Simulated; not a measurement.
Ligand exchange: GaH2Br + NH3 → GaH2(NH2) + HBr

Species: GaH2Br `[GaH2][Br]`, singlet; NH3 (ammonia) `N`, singlet; GaH2(NH2), singlet; HBr (hydrogen bromide), singlet. The partners trade Br for NH2: Ga–Br and H–NH2 bonds give way to Ga–NH2 and H–Br.

Shapes, held fixed at every level: PBE0-D4/def2-TZVP. Programs: an electronic-structure code. The zero-point and thermal change to 298 K, harmonic and unscaled (PBE0-D4/def2-TZVP), is -9.9 kJ/mol.

Question: Estimate ΔH(298 K) of this reaction.

Answer: The highest level, CCSD(T)/def2-TZVPP, gives ΔH(298 K) = +74.1 kJ/mol; the levels span +64.4 to +82.4. The column of differences is taken from that level and isn't an error. No measured value is set beside it here. Relativity is left out for Br, Ga unless named. Correlated rows may include outer-core shells of Br, Ga, which these sets cover unevenly. Core time is wall time times threads, on shared x86 and Arm servers, and rough.

| level | kind | ΔH(298 K) (kJ/mol) | less CCSD(T)/def2-TZVPP | core time (sum over the molecules) |
| --- | --- | --- | --- | --- |
| SPW92/def2-TZVPP | LDA | +64.4 | -9.7 | 3.7 s |
| PBE-D4/def2-TZVPP | GGA | +76.3 | +2.2 | 6 s |
| PBE0-D4/def2-TZVPP | global hybrid | +82.4 | +8.3 | 6.6 s |
| wB97M-V/def2-TZVPP | range-separated hybrid | +78.8 | +4.7 | 21 s |
| CCSD(T)/def2-SVP | coupled cluster or CI | +66.3 | -7.8 | 6.7 s |
| CCSD/def2-TZVPP | coupled cluster or CI | +76.0 | +1.9 | – |
| CCSD(T)/def2-TZVPP | coupled cluster or CI | +74.1 | 0.0 | 34 s |

Run times: 28 timed runs behind this (inputs of 2 to 6 atoms) needed 0.25 to 30 s of wall time each (median 1.1 s), on 2 to 4 threads of AMD EPYC 7R13 or AMD EPYC 9R45 (where recorded). Of these: PBE0-D4/def2-TZVPP single point (4 runs), 0.45 to 1.2 s each; PBE0-D4/def2-TZVP vibrational analysis (4 runs), 3.5 to 30 s each. This isn't a like-for-like benchmark. Some hosts were shared with other jobs. The program was a development build.
